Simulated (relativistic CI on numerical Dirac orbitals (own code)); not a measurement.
Radial Dirac CI calculation of Tm XIV.

Command:

```sh
python run_levels.py task.json out
```

Input:

```
atom Tm  Z=69  charge=13  electrons=56
nucleus A=169  rms_radius_fm=5.2256
hamiltonian dirac-coulomb  breit=on  qed=on  c_scale=0.8
orbitals kli  potential=per-configuration
slater_scale 1
correlation none
mixing on
grid step=0.006 r_max=14.4
scf mixing=0.4 start=green max_iterations=150 tolerance=2e-08 node_fill=0.5
configurations
  [Kr] 4d10 4f9 5s
end
```

Output:

```
SCF 1: [Kr] 4d10 4f9 5s
 iter      energy (Ha)   residual   last orbital (Ha)
    1    -13788.194455   6.05e+00    -19.06191
    2    -13940.029390   2.55e+00    -14.08850
    3    -13965.626189   4.73e-01    -10.97088
    4    -13967.972923   2.23e-01    -11.24920
    5    -13967.931593   8.31e-02    -11.07494
    6    -13967.944129   1.67e-02    -10.97982
    7    -13967.934851   5.22e-03    -10.96729
    8    -13967.927857   9.15e-04    -10.96172
    9    -13967.929249   2.30e-04    -10.96285
   10    -13967.928983   7.85e-06    -10.96264
   11    -13967.928974   3.35e-07    -10.96263
   12    -13967.928974   2.41e-07    -10.96263
   13    -13967.928974   1.81e-09    -10.96263
orbital energies (Ha): 4s -27.9993  4p1/2 -24.6805  4p3/2 -21.6305  4d3/2 -16.4891  4d5/2 -15.9849  4f5/2 -9.7696  4f7/2 -9.6822  5s -10.9626
configuration averages (Ha): Dirac-Coulomb, Breit, QED
  4f9 5s                      -13967.928974   21.985199   13.071117
levels: no., configuration, term, J, E (cm-1), weight
   1 4f9 5s                 7H*  8                0.0  0.88
   2 4f9 5s                 7H*  7             8177.5  0.90
   3 4f9 5s                 7H*  6            13477.3  0.74
   4 4f9 5s                 7F*  6            16515.1  0.78
   5 4f9 5s                 7H*  5            17825.2  0.59
   6 4f9 5s                 7F*  5            18398.7  0.58
   7 4f9 5s                 7H*  4            21338.1  0.79
   8 4f9 5s                 7F*  4            23144.2  0.79
   9 4f9 5s                 7H*  3            24135.1  0.84
  10 4f9 5s                 7H*  2            26081.5  0.84
  11 4f9 5s                 7F*  3            26905.5  0.85
  12 4f9 5s                 7F*  2            28673.5  0.81
  13 4f9 5s                 7F*  1            29898.7  0.79
  14 4f9 5s                 7F*  0            30924.3  0.82
lowest total energy -13933.379493 Ha
end: converged
```

Against the reference input this run has: grid step 0.006, speed of light × 0.8, node fill of the KLI weights 0.5. The reference run ends at -13498.784261 Ha with Breit and QED terms. With a changed speed of light or nuclear radius the levels are not those of the real ion, and the QED model is not rescaled.
